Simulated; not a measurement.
Numerical settings for the radium ion Ra+, [Rn] 7s1. All-electron calculation, Dirac Kohn-Sham, PBE, spin-unpolarised, spherical densities, finite nucleus; Fermi nuclear charge, rms radius 5.7211 fm. Program: a radial shooting solver on a logarithmic mesh with Libxc functionals. The defaults (mesh step 0.008 in ln r, mesh end at 40 bohr or more with all orbitals vanishing there, Anderson mixing 0.5 over 9 steps, residual threshold near 1e-9 with the energy settled to 1e-9 hartree or 1e-11 of itself, here a cap of 68 iterations) give E = -25038.522 hartree and 7s1/2 at -7.692 eV in 14 iterations. Run on one thread of a shared host, so times are rough (Arm Neoverse V1): 0.18 s of CPU time, 0.18 s wall, 14 iterations on 2398 mesh points. Changes against that run (0 stands for a change within the tolerance of the run):

setting	iterations	converged	E (mhartree)	e(7s1/2) (meV)	CPU (s)
mesh step in ln r 0.02	14	yes	+0.00172	0	0.08
mesh step in ln r 0.012	14	yes	0	0	0.13
mesh step in ln r 0.08	2	no	diverged	-	0.02
mesh end (bohr) 400	14	yes	0	0	0.19
mesh end (bohr) 8	14	yes	+9.11	+401	0.17
residual threshold 0.01	9	yes	0	+0.381	0.14
residual threshold 1e-05	10	yes	0	-0.0148	0.15
mixing 0.01	23	yes	0	0	0.28
linear mixing, mixing 1	68	no	+1.05e+06	+6.1e+03	2.6
linear mixing, mixing 0.2	68	no	0	0	0.62
mixing history 3	16	yes	0	0	0.19
iteration cap 5	5	no	+1.32	+47.6	0.08

Settings that end as converged yet miss the energy by more than 1 mhartree: mesh end (bohr) 8 (+0.00911 hartree). A mesh that ends early acts as a hard wall.
